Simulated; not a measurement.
Reaction (ligand exchange at the Si–C bond): `N[SiH2]C(=O)[SeH]` + H₂Se → `N[SiH2][SeH]` + `O=C[SeH]`

Isolated molecules relaxed with PBE0-D4/def2-TZVP; ΔE leaves out vibrations. CCSD(T)/CBS adds triple-zeta CCSD(T) − MP2 to the extrapolated MP2 energy (def2 sets, frozen cores). DFT in def2-TZVPP. B3LYP here is the variant with VWN-RPA as its local correlation; programs differ in this. For Se outer-core shells are correlated without core-valence functions, which leaves a few kJ/mol of doubt a bond. Scalar relativity is left out up to krypton. Each species was taken in one conformer, which may not be the lowest.

```csv
level,ΔE (kJ/mol),difference from CCSD(T)/CBS
PBE-D4,-63.6,1.5
PBE0-D4,-68.1,-3.0
B3LYP-D4,-61.6,3.5
ωB97X-V,-65.9,-0.8
ωB97M-V,-64.9,0.2
B2PLYP,-65.7,-0.6
PBE,-66.3,-1.2
r2SCAN,-65.6,-0.5
B3LYP,-65.8,-0.7
HF/def2-TZVPP,-74.8,-9.7
MP2/def2-TZVPP,-67.8,-2.7
CCSD/def2-TZVPP,-65.4,-0.3
CCSD(T)/def2-TZVPP,-62.8,2.3
MP2/def2-QZVPP,-69.0,-3.9
SCS-MP2/def2-QZVPP,-67.7,-2.6
HF/CBS(def2),-74.4,-9.3
CCSD(T)/CBS,-65.1,0
```

Largest T1 diagnostic among the species: 0.015.

The D4 term adds +4.2 kJ/mol with B3LYP and +2.5 kJ/mol with PBE0; it sums over pairs of atoms, weighted by their polarisabilities, and B3LYP, whose exchange is more repulsive, gets the larger term. From PBE to PBE0 (25 % exact exchange), in def2-TZVPP and without D4, ΔE moves by −4.3 kJ/mol.

CCSD(T)/CBS has its own doubt, a few kJ/mol and more with outer-core shells, so smaller differences from it don't rank the levels.

Wall times of runs on species here (3 to 10 atoms): PBE-D4/def2-TZVPP single point (4 runs), 0.8 to 2.8 s each on 2 to 4 threads; wB97X-V/def2-TZVPP single point (4 runs), 1.3 to 9.5 s each on 2 to 4 threads; MP2/def2-QZVPP single point (3 runs), 16 to 23 s each on 2 to 4 threads; PBE0-D4/def2-TZVP vibrational analysis (3 runs), 4.5 s to 2 min each on 2 threads. They ran on various AMD EPYC, Arm Neoverse and Intel Xeon processors. The hosts were shared, and the program was a development build.
